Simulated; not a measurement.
Molecule: AuH (charge 0, singlet). SMILES: [AuH]

Atoms: Au1, H2. Bonds: Au1-H2.

Optimised bond lengths (Å) and angles (degrees) at several levels: SVWN5/def2-TZVP with the program; PBE/def2-TZVP with the program; PBE0/def2-TZVP with the program.

| coordinate | SVWN5/def2-TZVP | PBE/def2-TZVP | PBE0/def2-TZVP |
|---|---|---|---|
| Au1-H2 | 1.531 | 1.542 | [?] |

Task: Some entries are withheld; supply them.

Result: 
- Au1-H2, PBE0/def2-TZVP: 1.540
